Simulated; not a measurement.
Stretching the C4–H5 bond in CH4GeO (SMILES C[O][GeH]) (multiplicity 1 held, fragments rigid). Energies count from the point at 1.093 Å.
Geometry at that point (charge 0, multiplicity 1):
```xyz
7

Ge    -0.3092    -0.4404     0.6133
H     -1.3390    -0.7616    -0.6020
O      0.7362     0.6534    -0.3365
C      0.6019     1.0336    -1.6953
H      0.4997     2.1200    -1.7566
H      1.5021     0.7410    -2.2416
H     -0.2698     0.5637    -2.1609
```

Restricted levels (R-, RO-) in cc, def2 and unpolarised 6-31G sets keep to the state of the molecule at rest. Active spaces are followed from a long bond inwards. Levels need not reach the same state.

Frozen-core correlation. Filled d and f shells under p-block atoms count as core.

The values were computed with Gaussian orbitals. Each number belongs to the level named beside it.

R-PBE/cc-pVTZ gives 127.08 kcal/mol for the energy at R = 3.497 Å.

Q: How do the other levels lie against it? Give each less PBE: R-r2SCAN/cc-pVTZ, R-wB97X-V/cc-pVTZ, R-MP2/cc-pVTZ, R-CCSD(T)/cc-pVTZ, SC-NEVPT2 on CASSCF(2,2)/cc-pVTZ, FIC-MRCISD+Q on CASSCF(2,2)/cc-pVTZ.

A: R-r2SCAN/cc-pVTZ 8.79; R-wB97X-V/cc-pVTZ 34.40; R-MP2/cc-pVTZ 17.93; R-CCSD(T)/cc-pVTZ -34.52; SC-NEVPT2 on CASSCF(2,2)/cc-pVTZ -20.62; FIC-MRCISD+Q on CASSCF(2,2)/cc-pVTZ -18.75 kcal/mol. 3 of 6 lie above PBE; the widest gap is to R-CCSD(T)/cc-pVTZ. Restricted coupled cluster breaks down on a bond stretched this far: its value, well below both multireference levels, is a failure of the method and not the bond's true energy.

Doubts at one or more of the structures used: a restricted determinant that unrestricted orbitals would lower (R-PBE/cc-pVTZ, R-r2SCAN/cc-pVTZ, R-wB97X-V/cc-pVTZ, R-MP2/cc-pVTZ, R-CCSD(T)/cc-pVTZ); other coupled-cluster roots lie near (R-CCSD(T)/cc-pVTZ); T1 above 0.05 (R-CCSD(T)/cc-pVTZ).
